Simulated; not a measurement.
Results of a calculation; reference values are marked as such.
Question: Ionisation of Rf3+, [Rn] 5f14 7s1, to Rf4+, [Rn] 5f14, under several functionals. Dirac Kohn-Sham, spin-unpolarised, spherical densities, point nucleus; a radial shooting solver on a logarithmic mesh with Libxc functionals. Known Delta-SCF values: RPBE 31.932 eV; B86b exchange with PBE correlation 32.033 eV; XLYP 32.361 eV. What does AM05 give, and what is its highest occupied eigenvalue?

Answer: 31.865 eV by Delta-SCF; the 7s1/2 eigenvalue is -27.958 eV. NIST: 31.87 eV (theoretical).

Beside tabulated values, note that spin-unpolarised runs miss the spin-polarisation part of the exchange energy of open shells.

Cost: 8 timed runs behind this needed 0.22 to 0.26 s of wall time each (median 0.24 s), on one thread (processor not recorded).
